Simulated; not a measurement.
Reactions of ClFH$_{2}$NNbO, SMILES `[NH2][Nb](=[O])([F])[Cl]`.

Gas-phase electronic energies from the program, PBE0-D4/def2-TZVP geometries. CCSD(T)/CBS is the MP2 limit (def2-TZVPP, def2-QZVPP) plus CCSD(T) − MP2 in def2-TZVPP, frozen cores. This one scheme is used for every species. DFT in def2-TZVPP. Elements past krypton have def2 core potentials. For Nb outer-core shells are correlated without core-valence functions, which leaves a few kJ/mol of doubt a bond. One conformer a species, not always the lowest.

```csv
reaction,CCSD(T)/CBS(def2) (kcal/mol)
`[NH2][Nb](=[O])([F])[Cl]` + CH₄ → `[CH3][Nb]([NH2])(=[O])[Cl]` + H–F,41.9
`[NH2][Nb](=[O])([F])[Cl]` + HCl → `[NH2][Nb](=[O])([Cl])[Cl]` + H–F,-0.9
`[NH2][Nb](=[O])([F])[Cl]` + NH₃ → `[NH2][Nb]([NH2])(=[O])[F]` + HCl,19.0
`[NH2][Nb](=[O])([F])[Cl]` + CH₄ → `[CH3][Nb](=[O])([F])[Cl]` + NH₃,26.9
`[NH2][Nb](=[O])([F])[Cl]` + H–F → `[O]=[Nb]([F])([F])[Cl]` + NH₃,-13.2
`[NH2][Nb](=[O])([F])[Cl]` + H₂O → `[O]=[Nb]([OH])([F])[Cl]` + NH₃,?
`[NH2][Nb](=[O])([F])[Cl]` + H₂O → `[NH2][Nb](=[O])([OH])[F]` + HCl,8.3
`[NH2][Nb](=[O])([F])[Cl]` + H₂O → `[NH2][Nb](=[O])([OH])[Cl]` + H–F,?
`[NH2][Nb](=[O])([F])[Cl]` + CH₄ → `[CH3][Nb]([NH2])(=[O])[F]` + HCl,42.9
`[NH2][Nb](=[O])([F])[Cl]` + HCl → `[O]=[Nb]([F])([Cl])[Cl]` + NH₃,?
```

Task: Fill in the missing values. (Estimate.)

Result: The calculation gave: `[NH2][Nb](=[O])([F])[Cl]` + H₂O → `[O]=[Nb]([OH])([F])[Cl]` + NH₃: -8.3 kcal/mol; `[NH2][Nb](=[O])([F])[Cl]` + H₂O → `[NH2][Nb](=[O])([OH])[Cl]` + H–F: +9.8 kcal/mol; `[NH2][Nb](=[O])([F])[Cl]` + HCl → `[O]=[Nb]([F])([Cl])[Cl]` + NH₃: -12.7 kcal/mol.

Largest T1 diagnostic: 0.022, for `[NH2][Nb](=[O])([OH])[F]`.

Wall times of runs on species here (2 to 10 atoms): CCSD(T)/def2-QZVPP single point (5 runs), 0.75 to 10 s each on 2 threads; CCSD(T)/def2-TZVPP single point (16 runs), 0.25 s to 6.5 min each on 2 to 4 threads, plus one NVIDIA H100 GPU for one of the runs. They ran on various AMD EPYC, Arm Neoverse and Intel Xeon processors (where recorded). Some hosts and some GPUs were shared, so the times are rough. The program was a development build.
